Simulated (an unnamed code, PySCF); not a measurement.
C3H9AlO3 (SMILES C[O][Al]([O]C)[O]C), singlet, geometry from GFN2-xTB (such geometries of metal compounds can be far from the true shape), with bond 11-8 at 2.4 times its length. Base run: CASSCF(4,5)/STO-3G (PySCF).

Here is a job for PySCF.
```python
from pyscf import gto, scf, mcscf
import numpy

mol = gto.M(
    atom='''
Al   -0.00000000    0.00000000    0.00000000
O     1.31172085    0.99964921    0.16950670
C     1.97818404    2.19505926   -0.11826743
H     1.39244577    2.83220774   -0.78323581
H     2.16614502    2.73551284    0.81370210
H     2.93396474    1.96746432   -0.59854903
O    -0.03287888   -1.46359976    0.77809857
C     0.56199099   -2.41142744    1.61699359
H    -0.08478434   -2.58250712    2.48209477
H     0.68303538   -3.35055565    1.06984363
H     2.91050326   -1.61526128    2.46085188
O    -1.27884198    0.46395055   -0.94760527
C    -2.54017502    0.21636818   -1.49872616
H    -2.93298355   -0.75251620   -1.18536540
H    -3.23309026    0.99906707   -1.17742017
H    -2.46527054    0.23101854   -2.58967130
''',
    basis='sto-3g',
    verbose=4,
)

mf = scf.RHF(mol)
mf.kernel()
mc = mcscf.CASSCF(mf, 5, 4)
mc.fix_spin_(ss=0.0)
mc.kernel()
occ = numpy.linalg.eigvalsh(mc.fcisolver.make_rdm1(mc.ci, mc.ncas, mc.nelecas))[::-1]
ss = mc.fcisolver.spin_square(mc.ci, mc.ncas, mc.nelecas)[0]
print('natural occupations', occ.round(4), ' <S^2>', round(ss, 4))
```

Programs used: unnamed code, PySCF; a row that names a program was run with it.

Variants of this job, named by their change:

```
change                                   ΔE vs base (mEh)       natural occupations  <S^2> of the state        outcome
---------------------------------------  ----------------  ------------------------  ------------------  -------------
base                                                0.000  1.98 1.30 0.70 0.02 0.00                0.00      converged
active space = 10 electrons, 9 orbitals        (withheld)                (withheld)                0.00      converged
conv_tol = 1e-5                                (withheld)                (withheld)                0.00      converged
orbitals = fixed (CASCI)                           31.061  2.00 1.33 0.67 0.00 0.00                0.00      converged
state_average = 2 states                       (withheld)                         -                   -      converged
start = MP2 natural orbitals                       -0.404  1.98 1.31 0.70 0.02 0.00                0.00      converged
fix_spin_ = off                                     0.000  1.98 1.30 0.70 0.02 0.00                0.00      converged
code = unnamed                                      -0.385                         -                   -      converged
correction = SC-NEVPT2                             -258.5  1.98 1.30 0.70 0.02 0.00                0.00      converged
active space = 2 electrons, 4 orbitals             17.545       1.30 0.70 0.00 0.00                0.00      converged
active space = 8 electrons, 9 orbitals                  -                         -                   -  not converged
```

**Question.** Fill in the missing entries.

**Answer.** 
- active space = 10 electrons, 9 orbitals, ΔE vs base (mEh): -17.057
- active space = 10 electrons, 9 orbitals, natural occupations: 1.99 1.99 1.99 1.98 1.30 0.70 0.02 0.02 0.01
- conv_tol = 1e-5, ΔE vs base (mEh): 15.770
- conv_tol = 1e-5, natural occupations: 2.00 1.30 0.70 0.00 0.00
- state_average = 2 states, ΔE vs base (mEh): 34.900

Active orbitals are taken around the Fermi level unless the row says otherwise; CASSCF can end in different local minima, and two programs can end on different orbitals. State-averaged rows give the lowest state.
